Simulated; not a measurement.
Results of a calculation; reference values are marked as such.
All-electron atom: Es I in [Rn] 5f11 7s2 (the NIST ground configuration). Level of theory: scalar-relativistic Kohn-Sham, revPBE, spin-polarised, spherical densities, point nucleus; open shells are filled with parallel spins first (spin-orbit coupling, left out, can overturn this in heavy ions) (a radial shooting solver on a logarithmic mesh with Libxc functionals).

Local quantities along the radius. ELF = 1/(1 + alpha^2) is the electron localisation function; alpha = (tau - tau_W)/tau_unif compares the Pauli kinetic energy density with that of the uniform gas (summed over spins); s = |grad rho|/(2 (3 pi^2)^(1/3) rho^(4/3)) is the reduced gradient; 4 pi r^2 rho is in e/bohr. tau is taken from the large components.

r (bohr)	ELF	alpha	s	4 pi r^2 rho
0.0005084	1.000	0.01399	1.395	14.54
0.0007114	1.000	0.01620	1.146	22.18
0.001004	1.000	0.01946	0.9599	33.59
0.001404	0.999	0.02432	0.8311	49.20
0.001981	0.999	0.03245	0.7436	70.29
0.002772	0.998	0.04655	0.6954	95.05
0.00391	0.994	0.07502	0.6809	121.2
0.005471	0.982	0.1368	0.6990	140.8
0.007718	0.919	0.2961	0.7418	146.7
0.0108	0.675	0.6940	0.7581	137.2
0.01523	0.362	1.329	0.6053	127.2
0.02132	0.413	1.192	0.3369	143.6
0.03007	0.692	0.6671	0.2995	185.2
0.04208	0.715	0.6307	0.4265	196.1
0.05936	0.402	1.221	0.4364	162.5
0.08306	0.474	1.053	0.2031	172.3
0.1172	0.699	0.6556	0.3294	190.5
0.1639	0.365	1.319	0.4062	133.0
0.2313	0.565	0.8783	0.1615	138.9
0.3236	0.671	0.7010	0.4241	118.7
0.4565	0.295	1.547	0.4309	55.60
0.6388	0.626	0.7736	0.2956	48.95
0.8939	0.498	1.004	0.4806	31.37
1.261	0.475	1.050	0.5239	16.64
1.764	0.473	1.055	0.7969	7.548
2.489	0.186	2.094	1.186	2.249
3.483	0.232	1.821	1.095	0.8590
4.912	0.791	0.5146	1.710	0.3524
6.874	0.924	0.2872	3.741	0.07340
9.697	0.806	0.4909	11.53	0.005426
13.57	0.099	3.022	54.82	0.0001026

On this mesh the ELF has minima near r = 0.018, 0.070, 0.19, 0.46, 1.1, 2.9 bohr, which separate the shells, and maxima near 0.036 (0.75), 0.12 (0.70), 0.27 (0.71), 0.64 (0.63), 1.5 (0.52), 6.9 (0.92).

Timing: the run behind this took 0.48 s on one thread (processor not recorded).
